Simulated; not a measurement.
Reactions of CH$_{4}$SSi (`[SiH3]C=S`).

Isolated molecules relaxed with PBE0-D4/def2-TZVP; ΔE leaves out vibrations. CCSD(T)/CBS is the MP2 limit (def2-TZVPP, def2-QZVPP) plus CCSD(T) − MP2 in def2-TZVPP, frozen cores. This one scheme is used for every species. Each species was taken in one conformer, which may not be the lowest.

Problem. Order these by ΔE at CCSD(T)/CBS, lowest first. (An estimate is asked.)
A. `[SiH3]C=S` + `OCS` → `S=COCS` + SiH₄
B. `[SiH3]C=S` + `CSCS` → `CSCS[SiH3]` + `C=S`
C. `[SiH3]C=S` + `NC(N)=C=S` → `N[SiH2]C=S` + `NC=C=S`
D. `[SiH3]C=S` + `F[SiH2]NC[SiH3]` → `[SiH3]C[SiH2]C=S` + `N[SiH2]F`
E. `[SiH3]C=S` + `O[SiH2]O` → `O[SiH2]OC=S` + SiH₄
F. `[SiH3]C=S` + `C=C[Si](N)(O)O` → `C=C[Si](N)(O)[SiH3]` + `OC=S`

Solution. D (-26.8 kcal/mol), C (-24.8 kcal/mol), B (-14.8 kcal/mol), A (+0.3 kcal/mol), E (+7.0 kcal/mol), F (+34.8 kcal/mol).

Largest T1 diagnostic: 0.018, for `OC=S`.

Wall-clock times of runs on species here: PBE0-D4/def2-TZVP vibrational analysis (14 runs), 9 s to 4.1 min each. They ran on 2 to 4 threads of various Arm Neoverse and Intel Xeon processors (where recorded). Some shared hosts; development build.
